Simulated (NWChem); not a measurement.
|  | SMILES | formula | geometry optimised at |
|---|---|---|---|
| A | Br[Te]Br | TeBr2 | PBE0/def2-SVP |
| B | [C](F)F | CF2, singlet | PBE0/def2-SVP |
| C | [Cl][AlH][Br] | AlHBrCl | B3LYP/6-31G* (spherical d) |
| D | [AlH]([Br])[F] | AlHBrF | B3LYP/6-31G* (spherical d) |

Question: Rank by lowest singlet excitation energy, lowest first, as NWChem gives it at PBE0/def2-SVPD, TDA; def2 core potentials past Kr.

Answer: A (2.10 eV), B (5.06 eV), C (5.78 eV), D (6.11 eV)
